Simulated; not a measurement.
The strontium ion Sr2+, 36 electrons, occupied as [Kr] (the NIST ground configuration). Calculated with a radial shooting solver on a logarithmic mesh with Libxc functionals: Dirac Kohn-Sham, PBE, spin-unpolarised, spherical densities, point nucleus.

Radial electron density D(r) = 4 pi r^2 rho(r):

```
   r/bohr * D(r) (the largest magnitude, 57.1, reaches the edge; | marks zero)
 0.001956 | *
 0.002241 | *
 0.002547 |  *
 0.002894 |   *
 0.003316 |    *
 0.003769 |     *
 0.004318 |      *
 0.004907 |        *
 0.005578 |          *
  0.00639 |            *
 0.007263 |               *
 0.008321 |                  *
 0.009457 |                     *
  0.01075 |                         *
  0.01231 |                             *
    0.014 |                                 *
  0.01603 |                                     *
  0.01822 |                                        *
  0.02071 |                                          *
  0.02373 |                                            *
  0.02697 |                                             *
   0.0309 |                                             *
  0.03512 |                                           *
  0.03991 |                                         *
  0.04573 |                                       *
  0.05197 |                                      *
  0.05955 |                                     *
  0.06768 |                                       *
  0.07692 |                                          *
  0.08812 |                                               *
   0.1002 |                                                   *
   0.1138 |                                                      *
   0.1304 |                                                      *
   0.1482 |                                                   *
   0.1698 |                                             *
    0.193 |                                      *
   0.2194 |                                 *
   0.2513 |                               *
   0.2856 |                                *
   0.3273 |                                    *
   0.3719 |                                       *
   0.4227 |                                       *
   0.4843 |                                   *
   0.5505 |                            *
   0.6306 |                    *
   0.7168 |              *
   0.8146 |         *
   0.9333 |       *
    1.061 |      *
    1.215 |      *
    1.381 |      *
     1.57 |     *
    1.799 |   *
    2.044 |  *
    2.342 |*
    2.662 |*
    3.025 *
    3.466 *
    3.939 *
    4.513 *
    5.129 *
```

D(r) has 3 maxima, at r = 0.0276, 0.122, 0.397 bohr, and minima at 0.0563, 0.253 bohr, inside which lie 2.07, 11.06 electrons.

Timing: the run behind this took 0.14 s (wall time) on one thread (processor not recorded).
